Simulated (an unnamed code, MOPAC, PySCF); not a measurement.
B12 (quasi-planar), neutral singlet in the gas phase. The multiplicity was assumed; other spin states weren't computed. The geometry has C3v symmetry (within 0.05 Å) and had no frequency check at the DFT level, so a distortion to lower symmetry isn't ruled out.

Cartesian coordinates (Å):
```xyz
12

B     -0.8332    -0.4802     0.4191
B      0.8588    -0.4795     0.3643
B      0.0112     0.9860     0.3583
B     -2.4042    -0.4852    -0.0812
B     -1.7568     1.0116    -0.0061
B     -0.7917     2.3141    -0.1983
B      0.7754     2.3146    -0.2492
B      1.7519     1.0129    -0.1200
B      2.3942    -0.4834    -0.2364
B      1.6120    -1.8412    -0.1803
B      0.0010    -2.0273     0.0058
B     -1.6188    -1.8424    -0.0762
```
Charge 0, spin multiplicity 1.

All levels are single points at this geometry (PBE0-D3(BJ)/def2-SVP); Pople sets use spherical d functions. Orbital energies aren't observables, and empty levels follow the basis.

PM7 in MOPAC gives dipole (D) = 1.85.

**Question.** Estimate the dipole (D) from each of these levels: B3LYP-D3(BJ)/def2-SVPD in the unnamed code; CAM-B3LYP-D3(BJ)/def2-SVPD in the unnamed code; PBE-D3(BJ)/def2-SVPD in the unnamed code; B3LYP/6-31G* in PySCF; HF/6-31G* in PySCF; AM1 in MOPAC; PM3 in MOPAC; PM6 in MOPAC.

**Answer.** 
```tsv
level	dipole (D)
B3LYP-D3(BJ)/def2-SVPD in the unnamed code	1.94
CAM-B3LYP-D3(BJ)/def2-SVPD in the unnamed code	1.91
PBE-D3(BJ)/def2-SVPD in the unnamed code	2.01
B3LYP/6-31G* in PySCF	2.03
HF/6-31G* in PySCF	1.80
AM1 in MOPAC	0.87
PM3 in MOPAC	1.45
PM6 in MOPAC	0.53
```
